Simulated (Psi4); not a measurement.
hafnium atom (Hf), triplet (core potentials on Hf).

The Psi4 input:
```
memory 2 GB

molecule {
0 3
Hf    0.00000000    0.00000000    0.00000000
}

set {
  basis def2-svpd
  reference uks
}

energy('blyp')
print_variables()
```

Problem. What <S^2> does Psi4 1.11 with BLYP/def2-SVPD give?

Solution. 2.002

Problem. What is the computed number of basis functions (BLYP/def2-SVPD)?

Solution. 35

Problem. Estimate the total energy that BLYP/def2-SVPD returns for this input.

Solution. -47.8401 Eh

These values belong to the state on which the SCF converged, which isn't shown to be the lowest.
